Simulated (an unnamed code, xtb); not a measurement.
C4H9FGe: 13 structures ranked

13 gas-phase structures of C4H9FGe, from a drawn sample of its isomers (lower ones may exist). Each was relaxed with GFN2-xTB; where two conformers were screened, the lower at r2SCAN-D4/def2-SVP is listed:

A. `C=[C]([GeH3])[C@H](C)F`, a singlet
B. `C=C[C@H]([GeH3])CF`, a singlet
C. `[CH3][GeH2]/[C](C)=C\F`, a singlet
D. `CC/C(F)=[CH]\[GeH3]`, a singlet
E. `C[C@@H]1[GeH2][CH2][C@H]1F`, a singlet
F. `[CH3][Ge@H]1[CH2][C@H](F)[CH2]1`, a singlet
G. `F[C@@H]1C[CH2][GeH2][CH2]1`, a singlet
H. `FC[C@@H]1C[CH2][GeH2]1`, a singlet
I. `F[C@@H]1CC[CH2][GeH2]1`, a singlet
J. `C=C(CF)[CH2][GeH3]`, a singlet
K. `C/[C]([GeH3])=C/CF`, a singlet
L. `FCC1[CH2][GeH2][CH2]1`, a singlet
M. `C[C@@H]1[CH2][GeH2][C@@H]1F`, a singlet

Estimate their order in r2SCAN-D4/def2-SVP energy at these geometries, lowest first.

Calculated order at r2SCAN-D4/def2-SVP: G (0.0), I (7.4), F (15.3), C (19.4), D (20.0), E (21.5), L (22.9), A (24.4), H (24.7), M (25.8), J (26.4), K (27.0), B (29.4) kcal/mol. Less than 1 kcal/mol parts C and D; A and H; M and J; J and K, so the order within those pairs means little.

Energies above the lowest of each column, in kcal/mol; the last columns are at B3LYP-D3(BJ)/def2-SVP geometries and were run for some of them only (a dash: not run or not comparable):

```json
{"structure": "G", "GFN2-xTB": "0.0", "HF/STO-3G": "0.0", "r2SCAN-D4/def2-SVP": "0.0", "B3LYP-D3(BJ)/def2-SVP": "0.0", "CCSD(T)/def2-SVP + ΔMP2/def2-TZVPP": "0.0"}
{"structure": "I", "GFN2-xTB": "2.8", "HF/STO-3G": "4.3", "r2SCAN-D4/def2-SVP": "7.4", "B3LYP-D3(BJ)/def2-SVP": "6.8", "CCSD(T)/def2-SVP + ΔMP2/def2-TZVPP": "7.6"}
{"structure": "F", "GFN2-xTB": "20.1", "HF/STO-3G": "15.8", "r2SCAN-D4/def2-SVP": "15.3", "B3LYP-D3(BJ)/def2-SVP": "13.0", "CCSD(T)/def2-SVP + ΔMP2/def2-TZVPP": "9.9"}
{"structure": "C", "GFN2-xTB": "21.5", "HF/STO-3G": "34.7", "r2SCAN-D4/def2-SVP": "19.4", "B3LYP-D3(BJ)/def2-SVP": "14.3", "CCSD(T)/def2-SVP + ΔMP2/def2-TZVPP": "–"}
{"structure": "D", "GFN2-xTB": "16.4", "HF/STO-3G": "35.8", "r2SCAN-D4/def2-SVP": "20.0", "B3LYP-D3(BJ)/def2-SVP": "–", "CCSD(T)/def2-SVP + ΔMP2/def2-TZVPP": "–"}
{"structure": "E", "GFN2-xTB": "17.7", "HF/STO-3G": "23.6", "r2SCAN-D4/def2-SVP": "21.5", "B3LYP-D3(BJ)/def2-SVP": "–", "CCSD(T)/def2-SVP + ΔMP2/def2-TZVPP": "–"}
{"structure": "L", "GFN2-xTB": "19.2", "HF/STO-3G": "27.6", "r2SCAN-D4/def2-SVP": "22.9", "B3LYP-D3(BJ)/def2-SVP": "–", "CCSD(T)/def2-SVP + ΔMP2/def2-TZVPP": "–"}
{"structure": "A", "GFN2-xTB": "21.7", "HF/STO-3G": "46.2", "r2SCAN-D4/def2-SVP": "24.4", "B3LYP-D3(BJ)/def2-SVP": "–", "CCSD(T)/def2-SVP + ΔMP2/def2-TZVPP": "–"}
{"structure": "H", "GFN2-xTB": "21.4", "HF/STO-3G": "27.6", "r2SCAN-D4/def2-SVP": "24.7", "B3LYP-D3(BJ)/def2-SVP": "–", "CCSD(T)/def2-SVP + ΔMP2/def2-TZVPP": "–"}
{"structure": "M", "GFN2-xTB": "19.3", "HF/STO-3G": "26.2", "r2SCAN-D4/def2-SVP": "25.8", "B3LYP-D3(BJ)/def2-SVP": "–", "CCSD(T)/def2-SVP + ΔMP2/def2-TZVPP": "–"}
{"structure": "J", "GFN2-xTB": "18.4", "HF/STO-3G": "48.2", "r2SCAN-D4/def2-SVP": "26.4", "B3LYP-D3(BJ)/def2-SVP": "–", "CCSD(T)/def2-SVP + ΔMP2/def2-TZVPP": "–"}
{"structure": "K", "GFN2-xTB": "17.7", "HF/STO-3G": "45.3", "r2SCAN-D4/def2-SVP": "27.0", "B3LYP-D3(BJ)/def2-SVP": "–", "CCSD(T)/def2-SVP + ΔMP2/def2-TZVPP": "–"}
{"structure": "B", "GFN2-xTB": "23.0", "HF/STO-3G": "52.0", "r2SCAN-D4/def2-SVP": "29.4", "B3LYP-D3(BJ)/def2-SVP": "–", "CCSD(T)/def2-SVP + ΔMP2/def2-TZVPP": "–"}
```

Every level run on G puts it lowest or level with the lowest. Flexible structures stand in one conformer each, not always the lowest. Frequencies (GFN2-xTB) were run for F, G, I alone. The ΔMP2 step shifts differences by up to 4.5 kcal/mol, which makes them less sure. ΔMP2 is the change of the MP2 energy from the smaller to the larger basis.

Over these structures GFN2-xTB departs from r2SCAN-D4/def2-SVP by 2.8 kcal/mol on average once a common shift is removed. The r2SCAN-D4/def2-SVP energy: about 3.6 s on a shared host (unnamed code).

Hardware used for the timed runs behind this: 4 threads of Arm Neoverse N1. The machines were shared, and the unnamed code was a development build.
